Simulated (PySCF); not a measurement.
Isomers of C8H10N2Si, one conformer each; single-point electronic energies without zero-point terms and without any empirical dispersion term.

All values: PBE0/pcSseg-1 (PySCF, non-relativistic), each on one gas-phase PBE0-D3(BJ)/def2-SVP geometry that isn't relaxed in the solvent. The solvent is an IEF-PCM continuum (cavity from Bondi-type radii × 1.2). The model holds no explicit solvent molecules, cavitation or dispersion.

```json
{"isomer": "`C=C(C)C#Cc1nccn1[SiH3]`", "relative energy, gas (kcal/mol)": "0.0", "dipole (D)": "3.31"}
{"isomer": "`c1nc(cn1[SiH2]C1CC1)C#C`", "relative energy, gas (kcal/mol)": "4.6", "dipole (D)": "5.01"}
```

Q: How do the relative energies look in cyclohexane (ε = 2.017)?

A: 
| isomer | relative energy, solvent (kcal/mol) | E(solvent) − E(gas) (kcal/mol) | dipole in solvent (D) |
| --- | --- | --- | --- |
| `C=C(C)C#Cc1nccn1[SiH3]` | 0.0 | -2.9 | 3.80 |
| `c1nc(cn1[SiH2]C1CC1)C#C` | 3.6 | -3.9 | 5.58 |

The order is unchanged. Conformers: `[CH:1]#[C:2][c:3]1[cH:4][n:5]([SiH2:6][CH:7]2[CH2:8][CH2:9]2)[cH:10][n:11]1` with C4–N5–Si6–C7 -159°, N5–Si6–C7–C8 -151°. `c1nc(cn1[SiH2]C1CC1)C#C` gains most from the continuum, and it has the largest gas-phase dipole. The gains span 1.0 kcal/mol, the gas-phase energies 4.6 kcal/mol.

Timing: 4 timed runs behind this (PBE0/pcSseg-1 NMR shielding; inputs of 21 atoms) took 42 s to 2.1 min of wall time each, on one thread of Arm Neoverse N1 or Arm Neoverse V2. The hosts were shared with other jobs.
